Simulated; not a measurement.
Results of a calculation; reference values are marked as such.
The curium ion Cm+ inside a hard spherical wall (all orbitals vanish at R), configuration held at [Rn] 5f7 7s2 and not refilled when levels cross. Level of theory: scalar-relativistic Kohn-Sham, PBEsol, spin-polarised, spherical densities, finite nucleus; open shells are filled with parallel spins first (spin-orbit coupling, left out, can overturn this in heavy ions); Fermi nuclear charge, rms radius 5.8153 fm (a radial shooting solver on a logarithmic mesh with Libxc functionals). Eigenvalues in eV for spin up, with the zero of energy where the potential of the charges vanishes at infinity; a dash marks a level that is unbound or too diffuse for the functional's potential to be trusted. A positive occupied level is held by the wall or, in an anion where self-interaction has pushed it up, behind a barrier. The pressure on the wall is -dE/dV.

| R (bohr) | E (hartree) | kinetic (hartree) | e(6s) | e(6p) | e(5f) | e(7s) | e(6d, empty) | e(7p, empty) | pressure (GPa) |
|---|---|---|---|---|---|---|---|---|---|
| free | -31191.9166 | 37319.621 | -65.269 | -34.826 | -16.116 | -10.747 | -9.183 | -5.935 | 0 |
| 20 | -31191.9166 | 37319.621 | -65.269 | -34.826 | -16.116 | -10.747 | -9.183 | -5.935 | < 0.0001 |
| 15 | -31191.9166 | 37319.621 | -65.269 | -34.826 | -16.116 | -10.747 | -9.183 | -5.934 | < 0.0001 |
| 12 | -31191.9165 | 37319.621 | -65.268 | -34.825 | -16.115 | -10.746 | -9.182 | -5.927 | 0.000262 |
| 8 | -31191.9129 | 37319.662 | -65.121 | -34.682 | -15.969 | -10.613 | -9.053 | -5.483 | 0.183 |
| 6 | -31191.8661 | 37319.998 | -64.250 | -33.849 | -15.103 | -9.539 | -8.212 | -3.084 | 4.15 |
| 5 | -31191.7374 | 37320.714 | -62.941 | -32.627 | -13.782 | -7.234 | -6.726 | 1.255 | 21.5 |
| 4 | -31191.2311 | 37323.217 | -59.816 | -29.727 | -10.500 | 0.201 | -2.536 | 13.472 | 143 |
| 3.5 | -31190.4641 | 37326.838 | -56.415 | -26.408 | -6.753 | 9.781 | 2.545 | 27.654 | 438 |
| 2 | -31166.3266 | 37419.990 | -2.049 | 41.185 | 49.124 | 193.89 | 99.563 | 252.22 | 35200 |
| 1.5 | -31097.6328 | 37654.121 | 123.75 | 200.92 | 142.06 | 544.05 | 298.63 | 644.40 | 286000 |

Time and hardware: 11 timed runs behind this took 0.24 to 0.33 s of wall time each (median 0.28 s), on one thread (processor not recorded).
